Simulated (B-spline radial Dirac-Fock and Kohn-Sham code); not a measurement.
# Auger decay of the 4f5/2 hole in Ac²⁺

System: actinium as Ac²⁺, [Rn] 7s1.

The run's input, task.json:

```json
{"items": [{
  "Z": 89,
  "q": 2,
  "cfg": [[1, 0, 2], [2, 0, 2], [2, 1, 6], [3, 0, 2], [3, 1, 6], [3, 2, 10], [4, 0, 2], [4, 1, 6], [4, 2, 10], [4, 3, 14], [5, 0, 2], [5, 1, 6], [5, 2, 10], [6, 0, 2], [6, 1, 6], [7, 0, 1]],
  "A": 227,
  "rrms": 5.6697,
  "do": ["binding", "quiet", "decay"],
  "holes": ["K", "L1", "L2", "L3", "M1", "M2", "M3", "M4", "M5", "N1", "N2", "N3", "N4", "N5", "N6", "N7"]
}]}
```

Run with: `python xray_run.py task.json out`

Calculated with a B-spline atomic structure program, using independent-particle radiative and Coulomb Auger rates from relativistic LDA hole-state orbitals, with Dirac-Fock energies. Kinetic energies are configuration averages from the vacuum level; the two-hole energies are estimated from single-hole states.

```
transition  kinetic energy (eV)  width (meV)  share (%)
   N6-O3O4                15.29         17.5       15.7
   N6-O2P1                    –         5.79        5.2
   N6-O3O5                22.85         12.3       11.1
   N6-O2P2                41.76         2.98        2.7
   N6-O2P3                49.75         5.74        5.2
   N6-O3P1                    –         2.94        2.6
   N6-O2Q1                74.08        0.562        0.5
   N6-O3P2                84.00         2.41        2.2
   N6-O3P3                92.41         1.63        1.5
   N6-O4O4                107.6         14.6       13.2
   N6-O4O5                113.7         21.8       19.7
   N6-O5O5                120.3         3.05        2.8
   N6-O4P1                    –         1.50        1.4
   N6-O5P1                    –        0.659        0.6
   N6-O4P2                175.8         5.54        5.0
   N6-O5P2                181.9         4.33        3.9
   N6-O4P3                183.8         4.02        3.6
   N6-O5P3                190.2         2.01        1.8
```

A dash stands for an energy that rests on an unreliable hole state.

The listed channels hold 99 % of the non-radiative rate. Summed by principal shells, of 0.111 eV in all: NOO 62.5 %, NOP 35.6 %, NOQ 1.1 %, NPP 0.8 %.
